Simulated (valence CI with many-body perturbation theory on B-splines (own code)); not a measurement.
Basis-set convergence for Cm XCII

Computed by relativistic CI+MBPT: three valence electrons over a frozen Dirac-Fock core [He], a basis of 9 s, 9 p, 8 d, 6 f, 3 g, 1 h functions for each j, with the one-electron correlation potential Σ1 (screened to all orders), the two-electron term Σ2, the three-electron term Σ3, Breit, model QED; selected single and double excitations, second order for the rest, scaled by the run's own slope (own B-spline code, finite nucleus).

The last digits are not significant, and no measured levels were compared; by estimate large intervals hold to a few tenths of a per cent, small ones and those within an open d or f shell to about a per cent.

The reference run has the lowest level (2s^2 2p1/2) J=1/2 and an ionisation energy of 35201.3 eV. Its largest variational space holds 8432 state functions.

Levels are named by their leading jj configuration (3d3/2^4 stands for four electrons in 3d with j = 3/2), which in mixed levels can hold well under half, so a name can repeat and another be missing. Letters in brackets count levels of one name in rising energy.

Changed runs:
A. basis 6 s, 6 p, 5 d, 3 f, 1 g
B. basis 5 s, 5 p, 4 d, 2 f

Excitation energies of the reference run in eV, and shifts in cm⁻¹:

| Level | Reference | A | B |
| --- | --- | --- | --- |
| (2s 2p1/2^2) J=1/2 | 439 | -141 | -665 |
| (2s^2 2p3/2) J=3/2 | 5049 | +211 | +39 |
| (2s 2p1/2 2p3/2) J=3/2 [a] | 5359 | +7.8 | -820 |
| (2s 2p1/2 2p3/2) J=5/2 | 5402 | +624 | +188 |
| (2s 2p1/2 2p3/2) J=3/2 [b] | 5515 | +469 | +232 |
| (2s 2p1/2 2p3/2) J=1/2 | 5516 | +386 | -62 |
| (2p1/2^2 2p3/2) J=3/2 | 5961 | -98 | -891 |
| (2s 2p3/2^2) J=5/2 | 10427 | +417 | -361 |
| (2s 2p3/2^2) J=1/2 | 10587 | +227 | -306 |
| (2s 2p3/2^2) J=3/2 | 10588 | +474 | +59 |
| (2p1/2 2p3/2^2) J=3/2 | 10934 | +172 | -840 |
| (2p1/2 2p3/2^2) J=5/2 | 10953 | +517 | -101 |
| Ionisation energy (eV) | 35201.3 | +0.036 | -0.038 |

Cost: 3 timed runs behind this took 6.8 to 18 s of wall time each, on one thread of Arm Neoverse N1. The hosts were shared, so the times are rough.
